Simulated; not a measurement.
An input meant for SnHMe2(OSiMe3) (C5H16OSiSn) (charge 0, singlet).

```yaml
crystal:
  periodic: [false, false, false]
  atoms:
    - {symbol: Sn, position_ang: [1.072799, 1.554558, -0.176944]}
    - {symbol: H, position_ang: [1.158190, 1.654772, 1.561332]}
    - {symbol: C, position_ang: [3.017551, 1.392155, -1.107476]}
    - {symbol: H, position_ang: [3.573850, 0.549561, -0.655118]}
    - {symbol: H, position_ang: [3.593727, 2.328070, -0.971750]}
    - {symbol: H, position_ang: [2.881229, 1.197928, -2.188580]}
    - {symbol: C, position_ang: [-0.183598, 3.092054, -1.037331]}
    - {symbol: H, position_ang: [-1.179285, 3.066774, -0.555300]}
    - {symbol: H, position_ang: [-0.299346, 2.896724, -2.120670]}
    - {symbol: H, position_ang: [0.268666, 4.092329, -0.891110]}
    - {symbol: O, position_ang: [0.166505, -0.187307, -0.646607]}
    - {symbol: Si, position_ang: [-0.727000, -1.241099, 0.309183]}
    - {symbol: C, position_ang: [0.397817, -2.085529, 1.576263]}
    - {symbol: C, position_ang: [-1.484354, -2.527588, -0.843363]}
    - {symbol: C, position_ang: [-2.093966, -0.300219, 1.225189]}
    - {symbol: H, position_ang: [-0.162414, -2.819956, 2.192752]}
    - {symbol: H, position_ang: [0.850859, -1.344240, 2.267872]}
    - {symbol: H, position_ang: [1.223926, -2.627168, 1.070573]}
    - {symbol: H, position_ang: [-0.692491, -3.070166, -1.399619]}
    - {symbol: H, position_ang: [-2.082423, -3.274580, -0.280385]}
    - {symbol: H, position_ang: [-2.149256, -2.045533, -1.588986]}
    - {symbol: H, position_ang: [-1.667715, 0.462695, 1.910629]}
    - {symbol: H, position_ang: [-2.765565, 0.220110, 0.511078]}
    - {symbol: H, position_ang: [-2.717697, -0.984338, 1.838358]}
basis:
  gaussian: {orbitals: STO-3G}
magnetization: {spin_polarized: true, initial_magnetization: 1}
hamiltonian: {xc: {name: HF}}
correlation: {method: ccsdt}
scf: {lower_state_search: full}
```

```sh
$ dft run in.yaml --threads 2 --pin off --events-out ev --progress --plain --max-ram 32768MiB --backend cuda --devices 0, --max-vram 18GiB
```

Output, abridged:

```
Error: a molecule whose nuclei and cores have a total charge of 118 cannot have a net charge of 0 together with 1 unpaired electrons
```

Task: Something in this input is off. What?

Result: The number of unpaired electrons doesn't fit the electron count. The program refused the input.

Timing: the calculation behind this (24 atoms in its input) lasted 0.05 s of wall time on one NVIDIA H100 GPU, with 2 threads of AMD EPYC 7R13. The host and GPU were shared, and the program was a development build.
